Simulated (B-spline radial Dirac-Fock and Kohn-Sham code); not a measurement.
# EELS cross sections of the I M1 (3s) edge

System: atomic iodine, configuration [Kr] 4d10 5s2 5p5. Model: the first Born approximation with generalised oscillator strengths from a Dirac-Hartree-Slater potential (longitudinal and transverse terms; continuum final states only, so no white lines or fine structure). Program: a radial finite-basis atomic code. The edge is taken at 1072.0 eV (tabulated value).

Input of the calculation (task.json; shells as n, l, electrons):

```json
{"items": [{
  "Z": 53,
  "q": 0,
  "cfg": [[1, 0, 2], [2, 0, 2], [2, 1, 6], [3, 0, 2], [3, 1, 6], [3, 2, 10], [4, 0, 2], [4, 1, 6], [4, 2, 10], [5, 0, 2], [5, 1, 5]],
  "A": 127,
  "rrms": 4.75,
  "do": "eels",
  "beams": [[60, 5], [60, 10], [60, 20], [60, 50], [80, 10], [80, 100], [100, 50], [100, 100], [120, 50], [120, 100], [200, 10], [200, 20], [300, 10], [300, 100]],
  "edges": {"M1": 1072.0}
}]}
```

Command: `python xray2_run.py task.json out`

Generalised oscillator strength df/dE of the whole subshell in 10⁻³ per eV, against momentum transfer:

| q (1/a₀) | 3 eV above | 50 eV above | 200 eV above | 250 eV above |
| --- | --- | --- | --- | --- |
| 0.0400 | 0.619 | 0.662 | 0.562 | 0.533 |
| 0.0695 | 0.619 | 0.662 | 0.562 | 0.533 |
| 0.121 | 0.620 | 0.662 | 0.562 | 0.534 |
| 0.210 | 0.620 | 0.662 | 0.562 | 0.534 |
| 0.365 | 0.622 | 0.664 | 0.563 | 0.535 |
| 0.634 | 0.628 | 0.668 | 0.567 | 0.538 |
| 1.10 | 0.644 | 0.681 | 0.577 | 0.547 |
| 1.91 | 0.677 | 0.725 | 0.607 | 0.575 |
| 3.33 | 0.688 | 0.878 | 0.699 | 0.657 |
| 5.78 | 0.461 | 1.12 | 0.888 | 0.847 |
| 10.0 | 0.156 | 0.620 | 0.614 | 0.635 |
| 17.5 | 0.0133 | 0.0254 | 0.0323 | 0.0357 |
| 30.3 | 0.000915 | 0.000961 | 0.00108 | 0.00112 |

As q goes to zero the values tend to the optical oscillator strength. At 250 eV above the edge the largest value on this grid is at q = 5.78 per a₀; a free electron at rest would take up the loss of 1322 eV at q = 9.86 per a₀, where the Bethe ridge forms once the loss is well above the edge energy.
